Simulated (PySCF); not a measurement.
C4H6Ge, SMILES C#C[C](=C)[GeH3]. Heavy atoms are numbered as in [CH:1]#[C:2][C:3](=[CH2:4])[GeH3:5]. Hydrogens are named by the atom that carries them.

Geometry optimised at PBE0-D3(BJ)/def2-SVP. This is a generated structure with no PubChem entry under its InChIKey; it may be hypothetical.

The numbers are results of PBE/def2-TZVP run with PySCF, not measurements.

Atomic charges (e), one atom of each kind:

```
atom        Mulliken    IAO  meta-Löwdin  Löwdin
----------  --------  -----  -----------  ------
C1 (CH)        -0.13  -0.24          ___   -0.08
C2              0.00  -0.02          ___   -0.11
C3             -0.13  -0.22        -0.16   -0.33
C4 (CH2)       -0.25  -0.28        -0.23   -0.16
Ge5 (GeH3)      0.10   0.45         0.32    0.43
H on C1         0.16   0.20          ___    0.13
H on C4         0.12   0.16         0.13    0.13
H on Ge5        0.00  -0.07          ___   -0.05
```

### Question
Fill in the missing entries. (The exact figures need the calculation; the answer reports its results.)

### Answer

- C1 (CH), meta-Löwdin: -0.21
- C2, meta-Löwdin: -0.03
- H on C1, meta-Löwdin: 0.18
- H on Ge5, meta-Löwdin: -0.04
